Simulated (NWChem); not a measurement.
AlAsH4F2; SMILES of its parts [AsH3].[F][AlH][F]

```xyz
8

Al     0.0272    -1.3536     0.4265
H      0.0083    -1.6142     1.9821
F      1.4458    -1.5729    -0.4215
F     -1.3842    -1.5132    -0.4468
As     0.0827     1.3510     0.2474
H     -1.0448     2.2151     0.7794
H      0.1090     1.9316    -1.1529
H      1.2300     2.1719     0.8047
```
Atoms are numbered in this order, from 1.

Level: B3LYP/6-31G* (spherical d) (NWChem), optimised geometry, unscaled harmonic frequencies. 

List the harmonic frequencies with IR intensities, and the thermochemistry.


```csv
frequency (cm⁻¹),IR intensity (km/mol)
53,0.3
97,0.2
98,4.2
184,27.8
253,27.3
300,0.2
323,43.2
579,393.7
695,74.3
763,61.1
912,143.8
932,27.5
1014,10.1
1015,8.1
1986,148.2
2261,59.4
2287,64.9
2288,61.4
```

| Quantity | Result |
|---|---|
| zero-point energy | 22.9 kcal/mol |
| thermal correction to the enthalpy at 298.15 K (with zero-point energy) | 28.3 kcal/mol |
| heat capacity Cv | 23.1 cal/(mol K) |
| entropy at 298.15 K and 1 atm (symmetry number 1) | 88.4 cal/(mol K) |
| dipole moment | 4.48 D |

Rigid rotor and harmonic oscillator; modes under 100 cm⁻¹ make the entropy uncertain.
